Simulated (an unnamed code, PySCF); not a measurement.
Dimer: GeH4 (SMILES [GeH4]) (first 5 atoms) with H4OSi (SMILES O[SiH3]); geometry from B3LYP-D3(BJ)/def2-TZVP, rigid monomers moved along the line of their centres of mass till Ge1···O6 is 2.93 Å.
(charge 0, multiplicity 1):
| atom | x (Å) | y (Å) | z (Å) |
|---|---|---|---|
| Ge | 0.3934 | -0.3922 | 0.4431 |
| H | -0.9029 | -1.1927 | 0.6254 |
| H | 1.3711 | -0.7001 | 1.5841 |
| H | 0.0843 | 1.1101 | 0.4010 |
| H | 1.0438 | -0.8014 | -0.8926 |
| O | -0.8536 | 0.3802 | 2.9843 |
| Si | -0.0801 | 0.2644 | 4.4426 |
| H | -1.7555 | 0.7082 | 2.9632 |
| H | 0.0305 | 1.5880 | 5.1035 |
| H | 1.2629 | -0.2647 | 4.1404 |
| H | -0.7945 | -0.6539 | 5.3631 |

Monomers are frozen at their geometry in the pair; levels with a basis set take the counterpoise correction.

Frozen-core correlation. Filled d and f shells under p-block atoms count as core. CBS(a, b) extrapolates the correlation energy as X⁻³ and adds the Hartree–Fock energy of set b.

Codes used: unnamed code; PySCF for the dispersion terms. Values without a source in brackets are computed.

PBE/def2-TZVPPD gives 0.69 kcal/mol for the interaction energy.

Question: Where do these levels fall relative to PBE: PBE-D3(BJ)/def2-TZVPPD, r2SCAN/def2-TZVPPD, B3LYP/def2-TZVPPD, wB97M-V/def2-TZVPPD, MP2/CBS(def2-SVPD, def2-TZVPPD), MP2/CBS(def2-SVPD, def2-TZVPPD) + ΔCCSD(T)/def2-SVPD.

Answer: PBE-D3(BJ)/def2-TZVPPD -1.48; r2SCAN/def2-TZVPPD -0.86; B3LYP/def2-TZVPPD 0.92; wB97M-V/def2-TZVPPD -1.72; MP2/CBS(def2-SVPD, def2-TZVPPD) -1.25; MP2/CBS(def2-SVPD, def2-TZVPPD) + ΔCCSD(T)/def2-SVPD -1.34 kcal/mol. 1 of 6 lie above PBE; the widest gap is to wB97M-V/def2-TZVPPD.
